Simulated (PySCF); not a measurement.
Several molecules and their computed UV-vis stick spectra, shuffled. Computed with TDDFT CAM-B3LYP/def2-SVPD, vertical, gas phase, core orbitals frozen in the response (PySCF). Geometries: PBE0-D3(BJ)/def2-SVP; one conformer of each isolated species. Triplets are in the Tamm–Dancoff approximation.

A. `C#C/C=C\CBC#CC`
B. `BCC1c2ccccc21`
C. `C=C/C=C\CO`
D. `NCCCO`
E. `C1=COCCC1`

Lowest singlet levels (six at most, fewer where fewer were computed) with oscillator strengths:

1. 5.68 eV (f 0.727); 6.47 eV (f 0.043); 6.62 eV (f 0.003); 6.86 eV (f 0.003); 7.03 eV (f 0.027); 7.34 eV (f 0.016); T1 3.12 eV
2. 6.00 eV (f 0.023); 6.54 eV (f 0.137); 7.06 eV (f 0.028); 7.11 eV (f 0.019); 7.28 eV (f 0.013); 7.65 eV (f 0.026); T1 4.19 eV
3. 6.55 eV (f 0.010); 7.26 eV (f 0.007); 7.65 eV (f 0.025); 7.77 eV (f 0.020); 7.90 eV (f 0.033); 8.11 eV (f 0.009); T1 6.26 eV
4. 5.21 eV (f 0.065); 5.49 eV (f 0.002); 5.86 eV (f 0.004); 5.91 eV (f 0.001); 6.02 eV (f 0.002); 6.15 eV (f 0.008); T1 4.04 eV
5. 4.03 eV (f 0.000); 4.90 eV (f 0.005); 5.43 eV (f 0.255); 5.56 eV (f 0.227); 5.58 eV (f 0.002); 5.94 eV (f 0.001); T1 3.40 eV

Question: Which spectrum belongs to which structure?

Answer: 1 = C, 2 = E, 3 = D, 4 = B, 5 = A.
- A: S1 at 4.03 eV, HOMO-1→LUMO (73%), HOMO→LUMO (24%); Löwdin shares by element: HOMO carbon 80% or more (atoms not listed hold the other 20%); LUMO carbon 43% or more, boron 38% (atoms not listed hold the other 19%); HOMO -7.86 and LUMO -0.62 eV.
- B: S1 at 5.21 eV, HOMO→LUMO+1 (42%), HOMO→LUMO (34%), HOMO-1→LUMO+2 (17%); Löwdin shares by element: HOMO carbon 69% or more (atoms not listed hold the other 31%); LUMO boron 52%, hydrogen 21% or more, carbon 14% or more; HOMO -8.08 and LUMO -0.26 eV.
- C: S1 at 5.68 eV, HOMO→LUMO (96%); Löwdin shares by element: HOMO carbon 83% or more (atoms not listed hold the other 17%); LUMO carbon 77% or more (atoms not listed hold the other 23%); HOMO -8.07 and LUMO -0.02 eV.
- D: S1 at 6.55 eV, HOMO→LUMO (58%), HOMO-1→LUMO (29%); Löwdin shares by element: HOMO oxygen 38%, nitrogen 24%, carbon 16% or more (atoms not listed hold the other 22%); LUMO hydrogen 37% or more, carbon 21% or more (atoms not listed hold the other 42%); HOMO -8.64 and LUMO 1.16 eV.
- E: S1 at 6.00 eV, HOMO→LUMO (87%); Löwdin shares by element: HOMO carbon 63% or more, oxygen 24%; LUMO carbon 43% or more (atoms not listed hold the other 57%); HOMO -7.63 and LUMO 1.29 eV.

Cost: 5 timed runs behind this (TDDFT CAM-B3LYP/def2-SVPD; inputs of 14 to 18 atoms) took 47 s to 9.1 min of wall time each (median 87 s), on one thread of Arm Neoverse N1 or Arm Neoverse V1 (where recorded). Some hosts were shared, so the times are rough.
